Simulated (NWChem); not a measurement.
|  | SMILES | formula | geometry optimised at |
|---|---|---|---|
| A | N#C/C=C/F | C3H2FN | PBE0/def2-SVP |
| B | CO[Te][SiH3] | CH6OSiTe | PBE0/def2-SVP |
| C | [F][Zn]1[NH]C=[NH]->1 | CH3FN2Zn | B3LYP/6-31G* (spherical d) |
| D | F[SiH2]S[SiH2]Cl | Si2H4SClF | PBE0/def2-SVP |

Q: Rank by dipole moment, lowest first, as NWChem gives it at PBE/def2-SVP; def2 core potentials past Kr. Flexible species stand in one conformer each, which need not be the lowest.

A: D (0.19 D), B (1.21 D), A (2.93 D), C (4.62 D)
